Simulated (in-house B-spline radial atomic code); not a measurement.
Inner levels of flerovium as electrons are removed. A shift is the extra binding of the orbital against the neutral atom ([Rn] 5f14 6d10 7s2 7p2). The density at the nucleus is averaged over the nuclear charge. Computed with a radial B-spline atomic code at the basis-set limit: Dirac-Hartree-Fock, average of the configuration, finite nuclei.

For ions that NIST doesn't list, the configuration is carried over from the isoelectronic series.

| ion | configuration | shift of 3p3/2 (eV) | shift of 4p3/2 (eV) | shift of 4f7/2 (eV) | radius of 3p3/2 (bohr) | radius of 4p3/2 (bohr) | radius of 4f7/2 (bohr) | Σ<r²> (bohr²) | change of density at nucleus (bohr⁻³) |
| --- | --- | --- | --- | --- | --- | --- | --- | --- | --- |
| Fl44+ | [Xe] 4f14 5d2 | 1589.37 | 1518.4 | 1524.82 | 0.11943 | 0.25712 | 0.24158 | 4.818 | -3019.6 |
| Fl45+ | [Xe] 4f14 5d1 | 1650.02 | 1574.29 | 1581.21 | 0.11941 | 0.2569 | 0.24117 | 4.5159 | -275.4 |
| Fl46+ | [Xe] 4f14 | ? | ? | ? | ? | ? | ? | ? | ? |
| Fl47+ | [Kr] 4d10 4f14 5s2 5p5 | 1776.27 | 1690.02 | 1698.74 | 0.11936 | 0.25672 | 0.24029 | 3.9651 | 406.1 |
| Fl48+ | [Kr] 4d10 4f14 5s2 5p4 | 1841.79 | 1749.8 | 1759.8 | 0.11934 | 0.25645 | 0.23982 | 3.7146 | -1770 |
| Fl49+ | [Kr] 4d10 4f14 5s2 5p3 | 1907.84 | 1810 | 1821.31 | 0.11932 | 0.25617 | 0.23935 | 3.4682 | -4009.8 |
| Fl50+ | [Kr] 4d10 4f14 5s2 5p2 | ? | ? | ? | ? | ? | ? | ? | ? |
| Fl51+ | [Kr] 4d10 4f14 5s2 5p1 | 2041.54 | 1931.61 | 1945.65 | 0.11927 | 0.25559 | 0.23839 | 2.9871 | -8677.2 |

Question: Fill in the row of Fl46+.

Answer: shift of 3p3/2 (eV): 1711.3; shift of 4p3/2 (eV): 1630.67; shift of 4f7/2 (eV): 1638.12; radius of 3p3/2 (bohr): 0.11938; radius of 4p3/2 (bohr): 0.25666; radius of 4f7/2 (bohr): 0.24076; Σ<r²> (bohr²): 4.2198; change of density at nucleus (bohr⁻³): 2520.2.

Question: Fill in the row of Fl50+.

Answer: shift of 3p3/2 (eV): 1974.42; shift of 4p3/2 (eV): 1870.6; shift of 4f7/2 (eV): 1883.26; radius of 3p3/2 (bohr): 0.1193; radius of 4p3/2 (bohr): 0.25588; radius of 4f7/2 (bohr): 0.23887; Σ<r²> (bohr²): 3.2257; change of density at nucleus (bohr⁻³): -6310.5.

Timing: 9 timed runs behind this needed 0.63 to 2.2 s of wall time each (median 1 s), on one thread (processor not recorded).
